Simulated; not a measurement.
Cu(NCMe)(NH2) (C₂H₅CuN₂). Total charge 0; singlet. Geometry r2SCAN-D4/def2-SVP, basis def2-TZVP.

```
run  HOMO (eV)  LUMO (eV)
  A      -4.83      -0.63
  B      -3.80      -1.52
  C      -4.65      -0.87
  D      -6.16       0.47
```

B3LYP takes the VWN-RPA correlation.

Problem. The runs used B3LYP, CAM-B3LYP, PBE, PBE0. Estimate which is which.

Solution. A PBE0 (25 % exact exchange); B PBE (0 % exact exchange); C B3LYP (20 % exact exchange); D CAM-B3LYP (range-separated). Exact exchange lowers occupied and raises empty levels; among semilocal functionals meta-GGAs tend to open the gap a little, and such runs are hard to tell apart. The gap grows from 2.28 eV (PBE) to 6.64 eV (CAM-B3LYP).

Run times: 4 timed runs behind this (inputs of 10 atoms) took 4.3 to 6 s of wall time each, on 2 threads of Arm Neoverse V1. The hosts were shared, and the program was a development build.
